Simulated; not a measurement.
Consider the cleavage of the Ga–Ge bond: `C#[C][GeH2][GaH][NH2]` + `CC(O)F` → `CC(F)[O][GaH][NH2]` + `C#[C][GeH3]`.

Computed with an electronic-structure code on PBE0-D4/def2-TZVP structures; ΔE is electronic, products minus reactants. CCSD(T)/CBS is the MP2 limit (def2-TZVPP, def2-QZVPP) plus CCSD(T) − MP2 in def2-TZVPP, frozen cores. For Ga, Ge outer-core shells are correlated without core-valence functions, which leaves a few kJ/mol of doubt a bond. Scalar relativity is left out up to krypton. Each species was taken in one conformer, which may not be the lowest.

`C#[C][GeH2][GaH][NH2]`:

```xyz
11

C    -3.046    1.074   -0.148
C    -1.849    1.179   -0.040
Ge    0.047    1.244    0.146
Ga    0.829   -1.012    0.646
N     2.016   -1.731   -0.523
H    -4.104    0.994   -0.245
H     0.351    2.259    1.262
H     0.609    1.810   -1.171
H     0.406   -1.894    1.865
H     2.345   -1.263   -1.350
H     2.394   -2.659   -0.441
```

`CC(O)F`:

```xyz
9

C    -0.223    0.177    0.986
C     0.089    0.145   -0.480
O     0.488   -1.125   -0.831
F    -1.053    0.484   -1.197
H    -0.978   -0.578    1.211
H     0.677   -0.037    1.563
H    -0.601    1.160    1.265
H     0.837    0.897   -0.766
H     0.764   -1.122   -1.752
```

`CC(F)[O][GaH][NH2]`:

Z-matrix (Å, degrees):
```
C
C 1 1.508
H 1 1.093 2 109.9
H 1 1.091 2 109.4 3 -119.6
H 1 1.091 2 110.7 3 120.2
F 2 1.407 1 107.4 3 -61.2
O 2 1.360 1 114.2 3 59.9
H 2 1.097 1 111.7 3 -176.1
Ga 7 1.808 2 121.6 1 -79.7
N 9 1.802 7 109.1 2 -164.9
H 9 1.546 7 124.6 2 18.4
H 10 1.004 9 124.4 7 179.4
H 10 1.005 9 122.6 7 5.7
```

`C#[C][GeH3]`:

Cartesian coordinates in Å:
```
C -0.459 -0.128 -1.946
C -0.183 -0.051 -0.776
Ge 0.252 0.070 1.069
H -0.704 -0.196 -2.982
H -0.633 -0.909 1.847
H 1.731 -0.293 1.249
H -0.003 1.506 1.539
```

```tsv
species	CCSD/CBS(def2) energy (Eh)
`C#[C][GeH2][GaH][NH2]`	-4134.38873
`CC(O)F`	-254.05389
`CC(F)[O][GaH][NH2]`	-2233.93187
`C#[C][GeH3]`	-2154.51963
```

Q: Work out ΔE.

A: ΔE = (-2233.93187) + (-2154.51963) − (-4134.38873) − (-254.05389) = -0.00888 Eh = -23.3 kJ/mol. CCSD(T)/CBS gives -22.9 kJ/mol.

Largest T1 diagnostic among the species: 0.014.

In def2-TZVPP, CCSD(T) changes the Hartree–Fock value by +10.1 kJ/mol (the triples alone add +0.4 kJ/mol) and MP2 changes it by +8.5 kJ/mol.

Wall times of runs on species here (7 to 13 atoms): PBE0-D4/def2-TZVPP single point (4 runs), 1.6 to 10 s each on 2 threads, plus one NVIDIA H100 GPU for 2 of the runs; MP2/def2-QZVPP single point (4 runs), 4.7 to 53 s each on 2 threads, plus one NVIDIA H100 GPU for 2 of the runs; PBE0-D4/def2-TZVP relaxation (4 runs), 9.5 to 71 s each on 2 threads, plus one NVIDIA H100 GPU for 2 of the runs; PBE0-D4/def2-TZVP vibrational analysis (3 runs), 76 s to 3.9 min each on 2 threads, plus one NVIDIA H100 GPU for one of the runs. They ran on AMD EPYC 7R13 or Intel Xeon at 2.5 GHz (where recorded). Some hosts and some GPUs were shared, and the program was a development build.
